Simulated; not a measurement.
Values are calculated unless marked as measured or tabulated.
The iron ion Fe16+, configuration [Ne]. Level of theory: non-relativistic Kohn-Sham, LDA (Slater exchange, Perdew-Wang correlation), spin-unpolarised, spherical densities, point nucleus (a radial shooting solver on a logarithmic mesh with Libxc functionals).

Normalised radial functions P(r) = r R(r), r in bohr:

| r | 1s | 2s | 2p |
|---|---|---|---|
| 0.003472 | 0.8244 | 0.2526 | 0.0062 |
| 0.00424 | 0.9870 | 0.3022 | 0.0091 |
| 0.005138 | 1.1683 | 0.3575 | 0.0132 |
| 0.006225 | 1.3762 | 0.4207 | 0.0192 |
| 0.007604 | 1.6219 | 0.4950 | 0.0281 |
| 0.009213 | 1.8848 | 0.5740 | 0.0404 |
| 0.01116 | 2.1713 | 0.6589 | 0.0578 |
| 0.01363 | 2.4875 | 0.7508 | 0.0836 |
| 0.01652 | 2.7972 | 0.8374 | 0.1182 |
| 0.02018 | 3.1084 | 0.9183 | 0.1683 |
| 0.02445 | 3.3734 | 0.9767 | 0.2341 |
| 0.02963 | 3.5775 | 1.0029 | 0.3220 |
| 0.03618 | 3.6919 | 0.9783 | 0.4426 |
| 0.04384 | 3.6762 | 0.8862 | 0.5908 |
| 0.05312 | 3.5142 | 0.7092 | 0.7737 |
| 0.06489 | 3.1816 | 0.4208 | 1.0001 |
| 0.07862 | 2.7212 | 0.0420 | 1.2444 |
| 0.09603 | 2.1417 | -0.4414 | 1.5094 |
| 0.1164 | 1.5571 | -0.9497 | 1.7465 |
| 0.141 | 1.0193 | -1.4367 | 1.9304 |
| 0.1722 | 0.5729 | -1.8347 | 2.0223 |
| 0.2086 | 0.2820 | -2.0319 | 1.9804 |
| 0.2548 | 0.1107 | -1.9935 | 1.7867 |
| 0.3088 | 0.0359 | -1.7309 | 1.4753 |
| 0.3741 | 0.0089 | -1.3172 | 1.0926 |
| 0.457 | 0.0015 | -0.8443 | 0.6948 |
| 0.5537 | 0.0002 | -0.4601 | 0.3823 |
| 0.6709 | 0.0000 | -0.2033 | 0.1733 |
| 0.8195 | 0.0000 | -0.0665 | 0.0592 |

1s: eigenvalue -7465.5 eV, 0 radial nodes, <r> = 0.0592 bohr, 90 % of the charge inside 0.105 bohr. 2s: eigenvalue -1318.6 eV, 1 radial node at r = 0.0801 bohr, <r> = 0.266 bohr, 90 % of the charge inside 0.410 bohr. 2p: eigenvalue -1215.1 eV, 0 radial nodes, <r> = 0.232 bohr, 90 % of the charge inside 0.378 bohr.

Cost: the calculation behind this took 0.04 s (wall time) on one thread (processor not recorded).
